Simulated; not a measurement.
`O[BH][SnH2][OH]`. Charge 0, multiplicity 1. Sn takes the def2 core potential.

Z-matrix (Å, degrees):
```
Sn
B 1 2.265
O 1 1.981 2 107.4
H 1 1.713 2 115.0 3 116.8
H 1 1.712 2 115.2 3 -116.7
O 2 1.347 1 115.3 3 -0.9
H 2 1.202 1 124.4 3 179.1
H 3 0.960 1 110.9 2 1.2
H 6 0.963 2 114.3 1 179.9
```

(1) What are the harmonic wavenumbers in cm⁻¹ at PBE0-D4/def2-TZVP (finite differences of forces, unscaled)? (Estimate.)

(2) Is this a minimum?

(3) Give the ideal-gas thermochemistry at 298.15 K and 1 bar (rigid rotor, harmonic oscillator; point group Cs, symmetry number 1).

(4) And at 400, 500, 600, 800 and 1000 K?

## Answers

(1) The program gave: 56, 86, 157, 258, 300, 486, 527, 593, 595, 628, 721, 873, 876, 974, 1174, 1350, 1917, 1925, 2566, 3831, 3891.

(2) Yes, all 21 modes are real.

(3) Zero-point energy 142.3 kJ/mol; H(298) − E = 163.5 kJ/mol; entropy 357.0 J/(mol·K), of which translation 172.7, rotation 111.6, vibration 72.8; G(298) − E = 57.1 kJ/mol. Modes under 100 cm⁻¹ are hindered rotations or soft bends, so the harmonic entropy is rough.

(4) 
```json
{"T (K)": "400", "H − E (kJ/mol)": "175.2", "S (J/mol/K)": "390.8", "G − E (kJ/mol)": "18.9"}
{"T (K)": "500", "H − E (kJ/mol)": "188.3", "S (J/mol/K)": "419.8", "G − E (kJ/mol)": "-21.6"}
{"T (K)": "600", "H − E (kJ/mol)": "202.4", "S (J/mol/K)": "445.5", "G − E (kJ/mol)": "-64.9"}
{"T (K)": "800", "H − E (kJ/mol)": "233.1", "S (J/mol/K)": "489.5", "G − E (kJ/mol)": "-158.6"}
{"T (K)": "1000", "H − E (kJ/mol)": "266.1", "S (J/mol/K)": "526.4", "G − E (kJ/mol)": "-260.2"}
```

Wall-clock times of runs on this molecule (9 atoms): PBE0-D4/def2-TZVP relaxation, 19 s; PBE0-D4/def2-TZVP vibrational analysis, 93 s. They ran on 4 threads of Intel Xeon Platinum 8375C. The hosts were shared with other jobs. The program was a development build.
